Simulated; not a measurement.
Ds, 110 electrons, occupied as [Rn] 5f14 6d9 7s1 (a chosen configuration; the ground configuration is not known). Calculated with a radial shooting solver on a logarithmic mesh with Libxc functionals: Dirac Kohn-Sham, LDA (Slater exchange, Perdew-Wang correlation), spin-unpolarised, spherical densities, point nucleus; open shells fill j = l - 1/2 first.

Unscreened Slater integrals over Kohn-Sham orbitals (cm^-1). Large and small components are both included.

| integral | value |
|---|---|
| F0(6d5/2,6d5/2) | 98315 |
| F2(6d5/2,6d5/2) | 50423 |
| F4(6d5/2,6d5/2) | 33104 |
| F0(6d5/2,6d3/2) | 102980 |
| F2(6d5/2,6d3/2) | 52863 |
| G2(6d5/2,6d3/2) | 52537 |
| G4(6d5/2,6d3/2) | 34639 |
| F0(6d5/2,7s1/2) | 83293 |
| G2(6d5/2,7s1/2) | 32494 |
| F0(6d5/2,6p3/2) | 116640 |
| F2(6d5/2,6p3/2) | 55027 |
| G1(6d5/2,6p3/2) | 61726 |
| G3(6d5/2,6p3/2) | 38459 |
| F0(6d3/2,6d3/2) | 108350 |
| F2(6d3/2,6d3/2) | 56259 |
| F0(6d3/2,7s1/2) | 85794 |
| G2(6d3/2,7s1/2) | 29161 |
| F0(6d3/2,6p3/2) | 124670 |
| F2(6d3/2,6p3/2) | 61860 |
| G1(6d3/2,6p3/2) | 73501 |
| G3(6d3/2,6p3/2) | 45765 |
| F0(7s1/2,7s1/2) | 75180 |
| F0(7s1/2,6p3/2) | 92033 |
| G1(7s1/2,6p3/2) | 12887 |
| F0(6p3/2,6p3/2) | 152030 |
| F2(6p3/2,6p3/2) | 83069 |

The run behind this took 0.22 s on one thread (processor not recorded).
